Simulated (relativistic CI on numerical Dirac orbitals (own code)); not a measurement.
## Sensitivity of the levels of Mc⁴⁶⁺ to α and to the nuclear radius

These numbers are calculated, not measured: Dirac-Coulomb-Breit CI, separate exchange-only KLI orbitals for each configuration, derivatives by finite differences, unscaled Slater integrals, QED left out (own radial code, finite nucleus).

Configuration list (outside the closed core [Kr] 4d10 4f14): 5s²5p⁶5d, 5s²5p⁶5f, 5s²5p⁵5d², 5s²5p⁵5d5f, 5s²5p⁶6s, 5s5p⁶5d², 5s²5p⁶6p. Double excitations out of closed p, d and f shells are left out; levels of such configurations are missing from the list, as are those of other unlisted configurations, and high levels can miss mixing partners.

With x = (α/α₀)² − 1 an excitation energy changes as ω = ω₀ + qx; K = 2q/ω₀ is the relative enhancement. Terms are leading LS components, so labels can repeat. The field-shift factor is F = δν/δ⟨r²⟩ for the transition from the lowest level.

Lowest level 5s²5p⁶5d ²D3/2.

```tsv
Level	ω₀ (cm⁻¹)	q (cm⁻¹)	F (GHz/fm²)
5s²5p⁶5d ²D5/2	396912	405900	195
5s²5p⁵5d² ⁴D°3/2	1407511	103600	386
5s²5p⁵5d² ⁴D°1/2	1421762	117500	393
5s²5p⁵5d² ⁴F°5/2	1437705	108100	390
5s²5p⁵5d² ²G°7/2	1447262	102500	388
5s²5p⁵5d² ²P°3/2	1508477	111000	398
5s²5p⁵5d² ⁴D°5/2	1781774	507100	579
5s²5p⁵5d² ⁴G°9/2	1807682	507600	582
5s²5p⁵5d² ⁴F°7/2	1813540	511200	585
5s²5p⁵5d² ⁴D°3/2	1828182	514200	581
5s²5p⁵5d² ⁴P°5/2	1831074	512100	584
5s²5p⁵5d² ²H°11/2	1841806	508300	587
5s²5p⁵5d² ²G°7/2	1844956	507800	585
```

At this charge energies of transitions that change n are usually good to better than 1 %, and those within a shell (Δn = 0) to a few per cent.

(1) Which transition from the lowest level has the largest |K|?

Results:

(1) 5s²5p⁶5d ²D5/2 at 396912 cm⁻¹, K = 2.05.
